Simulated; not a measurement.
F3Sb (SMILES [F][Sb]([F])[F]), singlet, geometry from GFN2-xTB (core potentials on Sb); BLYP/def2-SVP.

A correct input:

The program was given this input:
Input:
```yaml
crystal:
  periodic: [false, false, false]
  atoms:
    - {symbol: Sb, position_ang: [0.00179571, -0.00268353, 0.40263206]}
    - {symbol: F, position_ang: [-1.26106459, -0.92708194, -0.76113086]}
    - {symbol: F, position_ang: [-0.18179938, 1.56028347, -0.74936608]}
    - {symbol: F, position_ang: [1.43268829, -0.61799484, -0.77108473]}
basis:
  gaussian:
    orbitals: def2-SVP
hamiltonian:
  xc: blyp
```

It converges to -539.54738 Eh.

Edit:
```diff
   atoms:
-    - {symbol: Sb, position_ang: [0.00179571, -0.00268353, 0.40263206]}
+    - {symbol: Sb, position: [0.00179571, -0.00268353, 0.40263206]}
```

### Question
What does the program do after this edit?

### Answer
position was typed without its unit. The program stops before any SCF cycle: `Error: invalid value for 'crystal.atoms': an atom of a molecule in open space has symbol and position_ang alone`.

Edit:
Input:
```diff
   gaussian:
-    orbitals: def2-SVP
+  orbitals: def2-SVP
 hamiltonian:
```

### Question
What happens when this is run?

### Answer
The block under gaussian lost its indent. The program stops before any SCF cycle: `Error: YAML parse error: error: line 9 column 11: 'gaussian:' is empty; name the basis at 'orbitals', or remove the key`.

Edit:
Input:
```diff
 hamiltonian:
-  xc: blyp
+  xc: byp
```

### Question
What does the program do after this edit?

### Answer
The functional is misspelt as byp. The program stops before any SCF cycle: `Error: YAML parse error: error: line 12 column 7: hamiltonian.xc: unknown variant 'byp', expected one of 'lda', 'lda-pw', 'pw92', 'pbe', 'pbesol', 'rpbe', 'revpbe', 'blyp', 'pbe0', 'revpbe0', 'b3lyp', 'b3lyp5', 'hse06', 'wpbeh', 'hiss', 'lc_wpbe', 'cam_b3lyp',`.

Edit:
```diff
   xc: blyp
+total_charge: 0.5
```

### Question
What does the program do after this edit?

### Answer
The charge isn't a whole number. The program stops before any SCF cycle: `Error: invalid value for 'total_charge': a molecule in open space takes a whole number`.
